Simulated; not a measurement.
Spin states of [BBr3]+, started from a rough parent molecule geometry. Each multiplicity (2, 4) was relaxed separately from this start (or a copy with other small noise):

```xyz
4

B      0.0343    -0.0053     0.0173
Br    -1.5245    -1.1053    -0.1175
Br     0.0053     1.6646    -0.8639
Br     1.4849    -0.5540     0.9640
```

Charge 1. Energies are electronic, without zero-point terms. Only these multiplicities were tried. The multiplicity alone is fixed; the spatial state is the one that the search reached.

Question: Which multiplicity is lowest with PBE0/def2-TZVP (unrestricted), and by how much?

Answer: Doublet < quartet. The doublet lies lowest; the quartet follows 84.4 kcal/mol above it.

```
state    ΔE (kcal/mol)  <S²>  point group                                        bonding  Hessian
-------  -------------  ----  -----------  ---------------------------------------------  -------
doublet            0.0  0.75          D3h                    same bonds, trigonal planar  minimum
quartet           84.4  3.76           Cs  same bonds, pyramidal, angles summing to 302°  minimum
```

- doublet: distances B1–Br2 1.876 Å, B1–Br3 1.876 Å, B1–Br4 1.876 Å; angles at B1 120, 120, 120°.
- quartet: distances B1–Br2 1.987 Å, B1–Br3 1.987 Å, B1–Br4 2.043 Å; angles at B1 92, 92, 118°.
